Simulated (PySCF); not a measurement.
Family: strange bonding at carbon and silicon. Gas-phase values, no solvent. Each species was relaxed from one start; no search for lower structures was made at this level. Strings in code marks are SMILES.

All values below come from B3LYP-D3(BJ)/def2-SVP run with PySCF. All candidates: neutral, multiplicity 1. B3LYP has the VWN-RPA correlation part, as in Gaussian. Excitations are Tamm–Dancoff values on a coarser integration grid. The basis has no diffuse functions, so Rydberg states are missing or too high.

```json
{
 "S1 excitation (TDA)": "2.13 eV",
 "LUMO": "0.13 eV",
 "dipole_moment": "0.03 D"
}
```

Q: Identify which member has these values.
(A) twistane `C1CC2CC3CCC2CC13`
(B) pentasila[1.1.1]propellane `[SiH2]1[Si]23[SiH2][Si]12[SiH2]3`
(C) disilyne with silyl groups `[SiH3][Si]#[Si][SiH3]`
(D) diboryne with two imidazolylidenes `[B-](#[B-]c1[nH]cc[nH+]1)c1[nH]cc[nH+]1`

A: D, diboryne with two imidazolylidenes `[B-](#[B-]c1[nH]cc[nH+]1)c1[nH]cc[nH+]1`. The others give pentasila[1.1.1]propellane `[SiH2]1[Si]23[SiH2][Si]12[SiH2]3`: 3.45 eV, -2.62 eV, 0.00 D; twistane `C1CC2CC3CCC2CC13`: 7.60 eV, 1.14 eV, 0.00 D; disilyne with silyl groups `[SiH3][Si]#[Si][SiH3]`: 2.67 eV, -2.34 eV, 0.02 D (this one relaxed to a folded form, with both silyl groups leaning over the central Si–Si bond, not to the usual trans-bent disilyne)
